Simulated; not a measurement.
C₁₄H₂₀, a nanocrystal cut from cubic diamond. Charge 0, multiplicity 1. Geometry PBE-D4/def2-SVP.

Cartesian coordinates in Å:
```
C -1.743 1.322 -0.767
C 1.302 -0.373 1.897
C 0.612 1.332 0.176
C -1.041 -0.385 0.973
C -1.470 -1.083 -1.428
C 0.885 -1.077 -0.485
C 0.181 0.631 -2.223
C -0.181 -0.631 2.223
C -0.885 1.077 0.485
C -1.302 0.373 -1.897
C 1.470 1.084 1.428
C 1.743 -1.322 0.767
C 1.041 0.385 -0.973
C -0.612 -1.332 -0.176
H -1.642 2.380 -1.094
H -2.816 1.160 -0.528
H 1.922 -0.551 2.801
H 0.736 2.386 -0.159
H -2.112 -0.573 1.213
H -2.538 -1.292 -1.202
H -1.170 -1.784 -2.237
H 1.207 -1.765 -1.299
H 0.319 1.675 -2.579
H 0.513 -0.036 -3.048
H -0.513 0.036 3.048
H -0.319 -1.675 2.578
H -1.207 1.765 1.299
H -1.922 0.551 -2.801
H 1.170 1.784 2.237
H 2.538 1.292 1.201
H 2.816 -1.160 0.528
H 1.643 -2.380 1.094
H 2.112 0.572 -1.213
H -0.736 -2.386 0.159
```

B3LYP takes the VWN-RPA correlation. Single mean-field runs in def2-TZVP are fitted with def2-universal-jkfit.

Question: Estimate the orbital energies around the gap (eV) with HF/6-31G, PBE-D4/def2-TZVP, r2SCAN-D4/def2-TZVP, B3LYP-D4/6-31G, PBE0-D4/def2-SVP.

Answer: 
```tsv
orbital	HF/6-31G	PBE-D4/def2-TZVP	r2SCAN-D4/def2-TZVP	B3LYP-D4/6-31G	PBE0-D4/def2-SVP
HOMO−13	-14.44	-9.26	-9.62	-10.40	-10.80
HOMO−12	-14.44	-9.26	-9.62	-10.40	-10.80
HOMO−11	-13.79	-8.64	-9.01	-9.81	-10.13
HOMO−10	-13.14	-8.29	-8.61	-9.36	-9.74
HOMO−9	-13.14	-8.29	-8.61	-9.36	-9.74
HOMO−8	-12.82	-8.01	-8.33	-9.08	-9.44
HOMO−7	-12.02	-7.48	-7.75	-8.48	-8.88
HOMO−6	-12.02	-7.48	-7.75	-8.48	-8.88
HOMO−5	-11.55	-7.07	-7.33	-8.07	-8.43
HOMO−4	-11.46	-7.02	-7.28	-8.01	-8.38
HOMO−3	-11.46	-7.02	-7.28	-8.01	-8.38
HOMO−2	-10.39	-6.31	-6.53	-7.20	-7.56
HOMO−1	-10.39	-6.31	-6.53	-7.20	-7.56
HOMO	-10.23	-6.18	-6.39	-7.06	-7.45
LUMO	5.39	-0.06	0.53	1.74	1.25
LUMO+1	6.46	0.60	1.32	2.68	2.05
LUMO+2	6.87	0.86	1.59	2.98	2.33
LUMO+3	6.87	0.87	1.59	2.99	2.33
LUMO+4	7.60	1.44	2.09	3.69	3.01
LUMO+5	7.60	1.44	2.09	3.69	3.01
```

Time and hardware: 5 timed runs behind this (inputs of 34 atoms) took 7.5 to 14 s of wall time each (median 10 s), on one NVIDIA H100 GPU, with 2 threads of AMD EPYC 7R13. Of these: PBE-D4/def2-TZVP single point, 7.5 s; r2SCAN-D4/def2-TZVP single point, 9.5 s; B3LYP-D4/6-31G single point, 12 s; PBE0-D4/def2-SVP single point, 14 s. Launch command: `dft run in.yaml --threads 2 --pin off --events-out ev --progress --plain --max-ram 32768MiB --backend cuda --devices 0, --max-vram 18GiB`. Each time covers all that its run computed. The hosts and some GPUs were shared with other jobs. The program was a development build.
